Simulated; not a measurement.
The numbers below are computed, except where a source is named.
Kinetic energies: the exact non-interacting value of the Kohn-Sham orbitals and orbital-free approximations, as 100 (|E| - |E exact|)/|E exact|, negative where the magnitude is too small. Species: Ba2+ [Xe]; C3+ [He] 2s1; Cl2+ [Ne] 3s2 3p3. Code: a radial shooting solver on a logarithmic mesh with Libxc functionals. Model: non-relativistic Kohn-Sham, PBE, spin-polarised, spherical densities, point nucleus. Every spin shell is full or empty, so the densities are truly spherical. Functionals are evaluated on that one density, not self-consistently.

| functional | Ba2+ | C3+ | Cl2+ |
|---|---|---|---|
| exact (hartree) | 7882.52 | 34.6755 | 458.126 |
| Thomas-Fermi | -5.15 | -9.94 | -7.17 |
| von Weizsacker | -59.94 | -5.49 | -40.13 |
| TF + vW | +34.90 | +84.56 | +52.70 |
| TF + vW/5 | +2.86 | +8.96 | +4.80 |
| LC94 | +0.04 | +0.37 | +0.18 |
| APBEK | +0.08 | +0.32 | +0.30 |
| revAPBEK | +0.25 | +1.15 | +0.65 |
| Perdew 92 | -0.69 | +0.58 | -0.51 |
| Thakkar | -0.64 | +0.58 | -0.05 |
| Pearson | -0.92 | -3.95 | -1.49 |
| LKT | +18.35 | +55.87 | +30.09 |
| PG1 | +14.38 | +48.54 | +24.34 |
| DePristo-Kress | -0.14 | -0.11 | +0.09 |

Cost: 3 timed runs behind this took 0.13 to 0.31 s of wall time each, on one thread (processor not recorded).
